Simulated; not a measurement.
`CB([SiH3])S` + H₂O → `CB(O)[SiH3]` + H₂S at 600 K and 1 bar (formal hydrolysis of a B–S bond).

Computed with an electronic-structure code on PBE0-D4/def2-TZVP structures; ΔE is electronic, products minus reactants. CCSD(T)/CBS is the MP2 limit (def2-TZVPP, def2-QZVPP) plus CCSD(T) − MP2 in def2-TZVPP, frozen cores. This one scheme is used for every species. One conformer a species, not always the lowest.

```
      species  CCSD(T)/CBS energy (Eh)  H − E (kJ/mol)  S (J/(mol·K))
`CB([SiH3])S`               -753.93554           261.1          448.1
          H₂O                -76.37941            76.8          212.8
`CB(O)[SiH3]`               -431.35573           271.6          430.6
          H₂S               -398.97279            60.8          230.9
```

H − E and S are ideal-gas, rigid-rotor, harmonic terms from PBE0-D4/def2-TZVP, for one conformer and one mirror image of each species. 1 Eh = 2625.50 kJ/mol, R = 8.31446 J/(mol·K).

Task: By hand: ΔE, ΔH, ΔS and ΔG.

Result: ΔE = (-431.35573) + (-398.97279) − (-753.93554) − (-76.37941) = -0.01357 Eh = -35.6 kJ/mol. Δ(H − E) = 271.6 + 60.8 − 261.1 − 76.8 = -5.5, so ΔH = -41.1 kJ/mol. ΔS = 430.6 + 230.9 − 448.1 − 212.8 = 0.6 J/(mol·K). ΔG = -41.1 − 600 × (0.6)/1000 = -41.5 kJ/mol.

Task: By hand: the equilibrium constant, and the temperature at which ΔG would vanish if ΔH and ΔS stayed fixed.

Result: log₁₀ K = −ΔG/(RT ln 10) = 3.6. ΔH and −TΔS have one sign here, so there is no such temperature. One of them is within its doubt of zero, so this could turn.

The number of gas molecules stays the same, so ΔS is small and ΔH decides. A doubt of 5 kJ/mol in ΔE shifts log₁₀ K by 0.4 here. Other conformers and mirror images would add mixing entropy, several J/(mol·K) or more a flexible species. Modes under 60 cm⁻¹, often nearly free rotors, make the harmonic entropy too high. These are equilibria of isolated gas molecules and say nothing of rates. Largest T1 diagnostic: 0.014 (customary marks: 0.02 for closed shells, 0.045 for open ones).

Wall-clock times of runs on species here (3 to 11 atoms): PBE0-D4/def2-TZVPP single point (4 runs), 0.2 to 4.2 s each; CCSD(T)/def2-QZVPP single point (2 runs), 1.4 to 8 s each; PBE0-D4/def2-TZVP relaxation (4 runs), 0.6 to 63 s each; MP2/def2-QZVPP single point (2 runs), 29 to 36 s each; PBE0-D4/def2-TZVP vibrational analysis (4 runs), 0.8 s to 3.1 min each; CCSD(T)/def2-TZVPP single point (4 runs), 0.3 s to 5.2 min each. They ran on 2 threads of AMD EPYC 7R32 or Intel Xeon Platinum 8259CL (where recorded). Some hosts were shared with other jobs. The program was a development build.
